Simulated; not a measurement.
`BB[SiH](O)C=N` + HI → `N=CI` + `BB[SiH2]O`  (substitution at a C–Si bond)

Isolated molecules relaxed with PBE0-D4/def2-TZVP; ΔE leaves out vibrations. CCSD(T)/CBS is the MP2 limit (def2-TZVPP, def2-QZVPP) plus CCSD(T) − MP2 in def2-TZVPP, frozen cores. DFT in def2-TZVPP. B3LYP here is the variant with VWN-RPA as its local correlation; programs differ in this. def2 core potentials past Kr. For I outer-core shells are correlated without core-valence functions, which leaves a few kJ/mol of doubt a bond. Each species was taken in one conformer, which may not be the lowest. Close contacts that the SMILES don't draw, and that count in the energies: H···B 1.34 Å in `BB[SiH2]O`.

```
             level  ΔE (kJ/mol)  difference from CCSD(T)/CBS
            PBE-D4          3.2                        -18.6
          B3LYP-D4         39.7                         17.9
           ωB97M-V         26.8                          5.0
            r2SCAN         13.9                         -7.9
              PBE0         16.0                         -5.8
     HF/def2-TZVPP        107.3                         85.5
   CCSD/def2-TZVPP         43.8                         22.0
CCSD(T)/def2-TZVPP         29.3                          7.5
     HF/def2-QZVPP        105.7                         83.9
      HF/CBS(def2)        105.5                         83.7
       CCSD(T)/CBS         21.8                            0
```

Largest T1 diagnostic among the species: 0.014.

From PBE to PBE0 (25 % exact exchange), in def2-TZVPP and without D4, ΔE moves by +13.7 kJ/mol. In def2-TZVPP, CCSD(T) changes the Hartree–Fock value by −78.0 kJ/mol (the triples alone add −14.6 kJ/mol) and MP2 changes it by −99.0 kJ/mol.

CCSD(T)/CBS has its own doubt, a few kJ/mol and more with outer-core shells, so smaller differences from it don't rank the levels.

Wall times of runs on species here (2 to 13 atoms): PBE-D4/def2-TZVPP single point (4 runs), 0.4 to 3.3 s each; B3LYP-D4/def2-TZVPP single point (4 runs), 0.4 to 6.5 s each; MP2/def2-QZVPP single point (3 runs), 6 to 36 s each; CCSD(T)/def2-TZVPP single point (4 runs), 0.8 s to 16 min each. They ran on 2 to 4 threads of Arm Neoverse V1 or Arm Neoverse V2 (where recorded). Some hosts were shared with other jobs. The program was a development build.
